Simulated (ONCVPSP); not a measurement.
**LDA (Perdew-Zunger) ONCV dataset for indium, fully relativistic all-electron reference.**

ONCVPSP 4.0.1 input, shortened (lines: element, Z, core and valence counts, functional; n l f; lmax; l rc ep ncon nbas qcut; lloc lpopt rc5 dvloc0; l nproj debl; icmod fcfact rcfact), LDA (Perdew-Zunger), fully relativistic:

```
  In 49.00    8    2        3      upf
    1    0    2.00
    2    0    2.00
    2    1    6.00
    3    0    2.00
    3    1    6.00
    3    2   10.00
    4    0    2.00
    4    1    6.00
    4    2   10.00
    5    0    1.00
    3
    0    1.85    0.00    4    8    3.00
    1    2.00    0.33    3    7    4.90
    2    1.00    0.00    5    8   11.50
    3    1.85    0.30    3    7    6.20
    4    5    0.85    3.00
    0    1    1.20
    1    2    2.90
    2    2    2.40
    3    2    3.50
    0    0.00    0.00
```

Open shells are filled in proportion to 2j + 1.

In the p channel the program set the typed energies aside and used 0.050, 2.950 Ha (j = l + 1/2; the other j can differ).

All-electron outer shells of the reference configuration (LDA (Perdew-Zunger), scalar-relativistic, ld1.x):

| shell | level (eV) | outermost node (bohr) | outermost maximum (bohr) |
| --- | --- | --- | --- |
| 4p | -96.25 | 0.42 | 0.82 |
| 4d | -36.76 | 0.40 | 0.94 |
| 5s | -24.13 | 1.02 | 2.03 |

What the tests gave:

```
Cutoffs needed      : 48 Ha and 66 Ha (the cutoffs (Ha) at which the residual kinetic energy of the hardest occupied pseudo-wave falls to 1 and 0.1 mHa per electron)
Ghost test          : ghosts flagged at negative energy: s at -396.1 eV, p3/2 at -94.8 eV, p1/2 at -84.3 eV, s at -5.2 eV (a further GHOST(-) flag falls on a real empty level of the atom); no localised positive-energy state flagged; a true bound ghost makes a file unfit for plane-wave use
Configuration tests : 3 of 4 tests not solved or not reliable
```

Generation and tests took about 7.6 s on one core of a shared server CPU.
